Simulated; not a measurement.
Someone proposes this structure and relaxes it. CH6F2Si2 (intended: SMILES FC[SiH2][SiH2]F), torsions set: F1-C2-Si3-Si4 = 60 deg, C2-Si3-Si4-F5 = 0 deg.

```xyz
11

F     -1.5168     0.8284     1.4017
C     -0.3234     1.3411     0.9311
Si     0.7891    -0.0601     0.4001
Si    -0.2139    -1.2255    -1.2188
F     -1.7200    -0.5431    -1.5487
H      0.1726     1.9220     1.7356
H     -0.5218     2.0042     0.0642
H      1.0509    -0.9410     1.5477
H      2.0583     0.4851    -0.1035
H     -0.3918    -2.6168    -0.7778
H      0.6168    -1.1943    -2.4316
```
Charge 0, spin multiplicity 1.

The numbers are results of PBE/def2-TZVP, restricted, not measurements.

After 18 energy evaluations the energy has fallen by 6.92 kcal/mol and the intended bonds are there. The end point (C1): minimum. The set torsions now read 56, 58°.

Final geometry:
```xyz
11

F     -1.4297     0.5219     1.7270
C     -0.3883     1.2702     1.1397
Si     0.8521     0.0953     0.2776
Si    -0.2290    -1.2752    -1.3030
F     -0.9662    -0.3289    -2.4037
H      0.1006     1.8558     1.9358
H     -0.8361     1.9753     0.4205
H      1.5188    -0.7728     1.3008
H      1.8958     0.9422    -0.3876
H     -1.2709    -2.1445    -0.6762
H      0.7527    -2.1394    -2.0307
```

Bonds are judged by distance (1.2 times the sum of covalent radii, 1.32 for bridging hydrogen, 1.5 where pieces are held stiffly; atoms across a flat four-ring of two O, N, S or halogen bridges, and doubly bridged s-block atoms, are not joined).
